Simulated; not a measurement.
Polarisability of neutral calcium, [Ar] 4s2, at imaginary frequency. Calculated with a radial shooting solver on a logarithmic mesh with Libxc functionals: non-relativistic Kohn-Sham, LB94 model potential, spin-polarised, spherical densities, point nucleus. Response by self-consistent Sternheimer equations with the Hartree and adiabatic LDA kernel.

w (hartree),alpha1(iw) (bohr^3)
0.00266,123.0
0.0143,121.5
0.0360,114.0
0.0697,94.99
0.118,67.13
0.186,41.18
0.280,23.55
0.413,13.39
0.605,7.814
0.892,4.653
1.35,2.685
2.12,1.386
3.59,0.5928
6.94,0.1949
17.5,0.04136

Static values: alpha1 = 123.1 bohr^3 (18.24 angstrom^3; uncoupled 223.2). C6 = 1507, triple-dipole C9 = 135900 atomic units. One-pole (London) frequency 4 C6 / (3 alpha1^2) = 0.133 hartree, against 0.240 for minus the highest occupied eigenvalue. Recommended static value: 160.8 bohr^3 (Schwerdtfeger and Nagle, 2023 table).

The calculation behind this took 1.1 s (wall time) on one thread (processor not recorded).
